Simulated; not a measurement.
Species: Cl4+. Configuration: [Ne] 3s2 3p1.

Method: Dirac Kohn-Sham, PBE, spin-unpolarised, spherical densities, finite nucleus; open shells are shared between the two j in proportion to 2j + 1; Fermi nuclear charge, rms radius 3.3654 fm; computed with a radial shooting solver on a logarithmic mesh with Libxc functionals.

Energy parts (eV):
part                      energy
total                 -12426.392
kinetic                12494.932
electron-nucleus      -28831.629
Hartree                 4626.536
exchange-correlation    -716.230

Orbitals (lengths in bohr, moments of r in powers of bohr; r(90%) holds 90 % of the orbital's charge):
\begin{tabular}{lrrrr}
orbital & occ. & eigenvalue (eV) & r(90%) & small-component weight \\ \hline
1s1/2 & 2 & -2817.535 & 0.162 & 3.66e-03 \\
2s1/2 & 2 & -316.4033 & 0.692 & 5.77e-04 \\
2p1/2 & 2 & -256.7763 & 0.669 & 5.56e-04 \\
2p3/2 & 4 & -255.0620 & 0.672 & 5.52e-04 \\
3s1/2 & 2 & -73.7739 & 1.99 & 1.20e-04 \\
3p1/2 & 0.333333 & -59.6627 & 2.17 & 1.05e-04 \\
3p3/2 & 0.666667 & -59.4553 & 2.17 & 1.05e-04 \\
\end{tabular}

The highest occupied level is 3p3/2 at -59.455 eV. For comparison, the ionisation energy in NIST's Atomic Spectra Database is 67.7 eV (semi-empirical). In exact Kohn-Sham theory the highest level is minus the ionisation energy, but local and semilocal functionals leave it too shallow, through self-interaction and a potential that decays too fast; potentials with the right tail come closer. The electron density at the nucleus is 3604 e/bohr^3.

Beside tabulated values, note that spin-unpolarised runs miss the spin-polarisation part of the exchange energy of open shells.

The calculation behind this took 0.06 s on one thread (processor not recorded).
